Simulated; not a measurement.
CH$_{7}$AlSiTe at its PBE0-D4/def2-TZVP geometry, where that method's forces vanish. The species carries charge 0 and has multiplicity 1. Te: def2 effective core potential. The bonds changed during the relaxation, so this is another structure than the one it started from.

| atom | x (Å) | y (Å) | z (Å) |
| --- | --- | --- | --- |
| C1 | -1.3806 | 1.2946 | 0.2165 |
| Te2 | -1.2346 | -0.8350 | 0.4613 |
| Si3 | 0.7139 | -1.0371 | -1.2666 |
| Al4 | 1.5159 | -0.7131 | 0.9876 |
| H5 | -0.3777 | 1.7139 | 0.1753 |
| H6 | -1.9275 | 1.5001 | -0.7002 |
| H7 | -1.9132 | 1.6856 | 1.0808 |
| H8 | 0.4935 | -2.3739 | -1.8847 |
| H9 | 0.3564 | 0.0041 | -2.2712 |
| H10 | 1.7773 | 0.7827 | 1.4489 |
| H11 | 1.9766 | -2.0219 | 1.7523 |

Question: For each bond, give half the difference of the two atoms' forces along it (eV/Å; positive pushes the atoms apart) under PBE-D4, r2SCAN-D4, B3LYP-D4, ωB97M-V in def2-TZVPP. (An estimate is asked.)

Answer: the program gave:
```json
{"bond": "C1–Te2", "length (Å)": "2.149", "PBE-D4": "0.20", "r2SCAN-D4": "0.18", "B3LYP-D4": "0.31", "ωB97M-V": "-0.03"}
{"bond": "C1–H5", "length (Å)": "1.088", "PBE-D4": "0.09", "r2SCAN-D4": "-0.05", "B3LYP-D4": "-0.10", "ωB97M-V": "-0.04"}
{"bond": "C1–H6", "length (Å)": "1.087", "PBE-D4": "0.09", "r2SCAN-D4": "-0.05", "B3LYP-D4": "-0.09", "ωB97M-V": "-0.04"}
{"bond": "C1–H7", "length (Å)": "1.088", "PBE-D4": "0.09", "r2SCAN-D4": "-0.04", "B3LYP-D4": "-0.09", "ωB97M-V": "-0.04"}
{"bond": "Te2–Si3", "length (Å)": "2.612", "PBE-D4": "0.15", "r2SCAN-D4": "0.07", "B3LYP-D4": "0.26", "ωB97M-V": "0.02"}
{"bond": "Te2–Al4", "length (Å)": "2.803", "PBE-D4": "0.08", "r2SCAN-D4": "0.03", "B3LYP-D4": "0.21", "ωB97M-V": "0.05"}
{"bond": "Si3–Al4", "length (Å)": "2.414", "PBE-D4": "-0.04", "r2SCAN-D4": "0.03", "B3LYP-D4": "0.18", "ωB97M-V": "0.12"}
{"bond": "Si3–H8", "length (Å)": "1.489", "PBE-D4": "0.11", "r2SCAN-D4": "-0.02", "B3LYP-D4": "-0.10", "ωB97M-V": "-0.12"}
{"bond": "Si3–H9", "length (Å)": "1.490", "PBE-D4": "0.11", "r2SCAN-D4": "-0.01", "B3LYP-D4": "-0.10", "ωB97M-V": "-0.12"}
{"bond": "Al4–H10", "length (Å)": "1.587", "PBE-D4": "0.05", "r2SCAN-D4": "-0.01", "B3LYP-D4": "-0.10", "ωB97M-V": "-0.12"}
{"bond": "Al4–H11", "length (Å)": "1.584", "PBE-D4": "0.05", "r2SCAN-D4": "-0.02", "B3LYP-D4": "-0.10", "ωB97M-V": "-0.12"}
```

B3LYP here is the variant with VWN-RPA as its local correlation; programs differ in this.

Wall-clock times of runs on this molecule (11 atoms): PBE-D4/def2-TZVPP single point, 1.2 s; PBE0-D4/def2-TZVPP single point, 1.5 s; r2SCAN-D4/def2-TZVPP single point, 2.1 s; B3LYP-D4/def2-TZVPP single point, 2.3 s; wB97M-V/def2-TZVPP single point, 5.5 s; PBE0-D4/def2-TZVP relaxation, 14 s. They ran on 4 threads of AMD EPYC 9R45. The hosts were shared with other jobs. The program was a development build.
